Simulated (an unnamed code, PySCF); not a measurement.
C$_{4}$H$_{10}$Te (SMILES CC(C)(C)[TeH]), singlet, geometry from GFN2-xTB (all electrons, no relativity). Base run: CASSCF(6,4)/STO-3G (PySCF).

Here is a job for PySCF.
```python
from pyscf import gto, scf, mcscf
import numpy

mol = gto.M(
    atom='''
Te   -0.71331492    0.36877736    0.61235314
H    -1.38374428    1.23593133   -0.61807229
C     0.85258280   -0.44957834   -0.70067743
C     0.21247166   -1.23190104   -1.83389105
C     1.69900928    0.68282818   -1.25499441
C     1.70173068   -1.36880022    0.15979691
H     0.98412874   -1.66149461   -2.47431681
H    -0.41428697   -0.58609263   -2.44584833
H    -0.40055257   -2.04491679   -1.44983183
H     1.09578879    1.35967156   -1.85697450
H     2.16172342    1.25372779   -0.45232466
H     2.49226819    0.28178449   -1.88752891
H     2.15674485   -0.82185409    0.98378187
H     1.10367266   -2.17914964    0.57302918
H     2.50186646   -1.80932187   -0.43568072
''',
    basis='sto-3g',
    verbose=4,
)

mf = scf.RHF(mol)
mf.kernel()
mc = mcscf.CASSCF(mf, 4, 6)
mc.fix_spin_(ss=0.0)
mc.kernel()
occ = numpy.linalg.eigvalsh(mc.fcisolver.make_rdm1(mc.ci, mc.ncas, mc.nelecas))[::-1]
ss = mc.fcisolver.spin_square(mc.ci, mc.ncas, mc.nelecas)[0]
print('natural occupations', occ.round(4), ' <S^2>', round(ss, 4))
```

Programs used: unnamed code, PySCF; a row that names a program was run with it.

Variants of this job, named by their change:

```
change                                                ΔE vs base (mEh)  natural occupations  <S^2> of the state
----------------------------------------------------  ----------------  -------------------  ------------------
base                                                             0.000  2.00 2.00 1.96 0.04                0.00
state_average = 2 states                                    (withheld)                    -                   -
active space = 4 electrons, 3 orbitals                           0.638       2.00 1.96 0.04                0.00
solver = newton                                                  0.000  2.00 2.00 1.96 0.04                0.00
conv_tol = 1e-5                                                  0.001  2.00 2.00 1.96 0.04                0.00
active space = 6 electrons, 8 orbitals                      (withheld)           (withheld)                0.00
code = unnamed                                                    0.033                    -                   -
orbitals = fixed (CASCI); correction = SC-NEVPT2                -220.2  2.00 2.00 1.98 0.02                0.00
code = unnamed; correction = SC-NEVPT2, all electrons            -220.2                    -                   -
correction = SC-NEVPT2                                          -220.2  2.00 2.00 1.96 0.04                0.00
active space = 4 electrons, 6 orbitals                      (withheld)           (withheld)                0.00
```

### Question
What belongs in the gaps?

### Answer

- state_average = 2 states, ΔE vs base (mEh): 2.999
- active space = 6 electrons, 8 orbitals, ΔE vs base (mEh): -36.881
- active space = 6 electrons, 8 orbitals, natural occupations: 1.98 1.97 1.96 0.04 0.03 0.02 0.00 0.00
- active space = 4 electrons, 6 orbitals, ΔE vs base (mEh): -18.270
- active space = 4 electrons, 6 orbitals, natural occupations: 1.98 1.96 0.04 0.02 0.00 0.00

Active orbitals are taken around the Fermi level unless the row says otherwise; CASSCF can end in different local minima, and two programs can end on different orbitals. State-averaged rows give the lowest state.
